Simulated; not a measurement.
The numbers below are computed, except where a source is named.
Species: Ra+. Configuration: [Rn] 7s1.

Level of theory: scalar-relativistic Kohn-Sham, r2SCAN, spin-polarised, spherical densities, finite nucleus; open shells are filled with parallel spins first (spin-orbit coupling, left out, can overturn this in heavy ions); meta-GGA in the generalised Kohn-Sham scheme; Fermi nuclear charge, rms radius 5.7211 fm (a radial shooting solver on a logarithmic mesh with Libxc functionals).

Energy parts (hartree):
total: -24965.7510
kinetic: 28833.6941
electron-nucleus: -62745.4662
Hartree: 9382.6079
exchange-correlation: -436.5868

Orbitals (lengths in bohr, moments of r in powers of bohr; r(90%) holds 90 % of the orbital's charge):
orbital  occ.  eigenvalue (hartree)  r(90%)       <r^4>
1s up       1             -3831.030  0.0269   2.477e-07
1s down     1             -3831.030  0.0269   2.477e-07
2s up       1             -705.5172  0.0954  0.00003463
2s down     1             -705.5171  0.0954  0.00003463
2p up       3             -594.6511  0.0922  0.00003028
2p down     3             -594.6510  0.0922  0.00003028
3s up       1             -175.6757   0.232    0.001225
3s down     1             -175.6755   0.232    0.001225
3p up       3             -144.4075   0.241    0.001420
3p down     3             -144.4074   0.241    0.001420
3d up       5             -115.2838   0.226    0.001095
3d down     5             -115.2836   0.226    0.001095
4s up       1             -43.56077   0.492     0.02545
4s down     1             -43.56040   0.492     0.02545
4p up       3             -33.28984   0.532     0.03471
4p down     3             -33.28944   0.532     0.03471
4d up       5             -22.24461   0.569     0.04476
4d down     5             -22.24417   0.569     0.04476
4f up       7             -10.32778   0.605     0.05776
4f down     7             -10.32734   0.605     0.05775
5s up       1              -9.26258    1.04      0.5109
5s down     1              -9.26199    1.04      0.5107
5p up       3              -6.20068    1.18      0.8491
5p down     3              -6.19991    1.18      0.8483
5d up       5              -2.80732    1.46       1.990
5d down     5              -2.80560    1.46       1.989
6s up       1              -1.52652    2.40       14.65
6s down     1              -1.52477    2.41       14.67
6p up       3              -0.83613    3.04       37.52
6p down     3              -0.83331    2.99       34.78
7s up       1              -0.29623    6.15       617.2

The highest occupied level is 7s up at -8.061 eV. The electron density at the nucleus is 4.846e+06 e/bohr^3 (large components only). Spin moment in Bohr magnetons: 1.

Timing: the calculation behind this took 0.31 s of wall time on one thread (processor not recorded).
